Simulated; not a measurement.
**Which is lower?**

The two ends of one reaction step of CH$_{8}$ClNSi, closed shell (PBE0-D4/def2-TZVP).

A:

```
atom    x (Å)    y (Å)    z (Å)
 Si1  -0.1227  -0.5005  -0.9849
  N2   1.5140   0.5746   0.9488
  H3   0.6096   0.6278  -1.5997
  H4   0.7555  -1.5843  -0.4937
 Cl5  -1.0835  -1.3858  -2.6290
  H6   1.5004   0.1027   1.8453
  C7  -1.5271  -0.0279   0.1459
  H8   2.4393   0.4463   0.5564
  H9   1.3975   1.5658   1.1238
 H10  -2.2020   0.6510  -0.3804
 H11  -1.1835   0.4525   1.0611
 H12  -2.0976  -0.9223   0.4062
```

B:

```xyz
12
angstrom
Si 1.2321 -0.5315 -1.2896
N 1.5740 0.5945 -0.0628
H 2.4483 -0.7112 -2.1107
H 0.7592 -1.7847 -0.6655
Cl -0.2619 0.0305 -2.6136
H -1.4502 0.9866 1.7293
C -1.7460 0.0451 1.2649
H 0.9122 0.7419 0.6828
H 2.0808 1.4389 -0.2750
H -2.7283 -0.2418 1.6388
H -1.0284 -0.7360 1.5185
H -1.7919 0.1676 0.1829
```

Program: an electronic-structure code. Basis: def2-TZVPP. Cores are frozen in the correlated methods. B3LYP uses VWN-RPA correlation.

(1) Which structure is lower at CCSD(T), and by how much? (An estimate is asked for; the value comes from the calculation.)

The T1 diagnostic stays at or below 0.009.

Answers

(1) Computed: B, by 0.527 eV (electronic energy, against the other). By their contacts, A is a complex of CH₅ClSi ([CH3][SiH2][Cl]) + NH₃ and B is a complex of SiNH₄Cl ([NH2][SiH2][Cl]) + CH₄.

All methods give the same order:

```json
{"method": "SPW92", "E(B) − E(A) (eV)": "-0.390"}
{"method": "PBE-D4", "E(B) − E(A) (eV)": "-0.459"}
{"method": "BLYP-D4", "E(B) − E(A) (eV)": "-0.548"}
{"method": "r2SCAN-D4", "E(B) − E(A) (eV)": "-0.526"}
{"method": "B97M-V", "E(B) − E(A) (eV)": "-0.533"}
{"method": "PBE0-D4", "E(B) − E(A) (eV)": "-0.478"}
{"method": "B3LYP-D4", "E(B) − E(A) (eV)": "-0.562"}
{"method": "r2SCAN0-D4", "E(B) − E(A) (eV)": "-0.526"}
{"method": "BHLYP-D4", "E(B) − E(A) (eV)": "-0.588"}
{"method": "CAM-B3LYP-D4", "E(B) − E(A) (eV)": "-0.580"}
{"method": "wB97X-V", "E(B) − E(A) (eV)": "-0.523"}
{"method": "wB97M-V", "E(B) − E(A) (eV)": "-0.496"}
{"method": "B2PLYP", "E(B) − E(A) (eV)": "-0.579"}
{"method": "PBE-QIDH", "E(B) − E(A) (eV)": "-0.507"}
{"method": "RPA on PBE", "E(B) − E(A) (eV)": "-0.529"}
{"method": "HF", "E(B) − E(A) (eV)": "-0.713"}
{"method": "MP2", "E(B) − E(A) (eV)": "-0.539"}
{"method": "CCSD", "E(B) − E(A) (eV)": "-0.549"}
{"method": "CCSD(T)", "E(B) − E(A) (eV)": "-0.527"}
```

Labels in which every atom is bracketed show which atoms are joined, not bond orders.

For scale, one of the runs: CCSD(T)/def2-TZVPP, 258 basis functions, launched by `dft run in.yaml --threads 4 --pin off --events-out ev --progress --plain --max-ram 9574MiB`. Time: 110 s of wall clock on 4 CPU threads of an Arm Neoverse V2; the host was shared. Peak host memory: 5.7 GiB.
